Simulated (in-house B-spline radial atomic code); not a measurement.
Configurations of Bk⁵⁺, with energies counted from [Rn] 5f6. Computed with a radial B-spline atomic code at the basis-set limit: Dirac-Hartree-Fock, average of configuration, Fermi nucleus of rms radius 5.81532 fm. Energies include first-order Breit, QED and recoil terms.

Occupations are held fixed; configurations that lie above the ionisation limit could autoionise.

```tsv
configuration	E - E(ref) (eV)	highest orbital	its <r> (bohr)
[Rn] 5f5 8d1	52.701	8d5/2	6.508
[Rn] 5f5 6g1	56.668	6g7/2	6.992
[Rn] 5f5 8g1	62.749	8g7/2	13.79
[Rn] 5f5 10g1	65.588	10g7/2	22.63
[Xe] 4f14 5d10 5f6 6s2 6p5 6g1	72.322	6g7/2	7.012
[Xe] 4f14 5d9 5f6 6s2 6p6 9s1	182.03	9s1/2	7.008
[Xe] 4f14 5d9 5f6 6s2 6p6 10p1	188.57	10p3/2	11.1
[Xe] 4f14 5d9 5f6 6s2 6p6 7g1	189.41	7g7/2	10.12
```

**Question.** Order these further configurations by energy, lowest first.
A. [Xe] 4f14 5d10 5f6 6s2 6p5 9g1
B. [Rn] 5f5 10p1
C. [Xe] 4f14 5d9 5f6 6s2 6p6 9p1
D. [Xe] 4f14 5d10 5f6 6s2 6p5 7d1
E. [Xe] 4f14 5d10 5f7 6s2 6p5

**Answer.** E (18.331 eV), D (58.584 eV), B (59.509 eV), A (80.048 eV), C (184.22 eV).

**Question.** How far above the reference does [Rn] 5f5 7g1 lie?

**Answer.** 60.344 eV; its least bound orbital is 7g7/2 with <r> = 10.13 bohr.

**Question.** How far above the reference does [Xe] 4f14 5d9 5f6 5g1 6s2 6p6 lie?

**Answer.** 179.74 eV; its least bound orbital is 5g7/2 with <r> = 4.377 bohr.

**Question.** How far above the reference does [Xe] 4f14 5d10 5f6 6s2 6p5 8s1 lie?

**Answer.** 59.325 eV; its least bound orbital is 8s1/2 with <r> = 4.635 bohr.

Time and hardware: 18 timed runs behind this needed 1.9 to 4.4 s of wall time each (median 2.2 s), on one thread (processor not recorded).
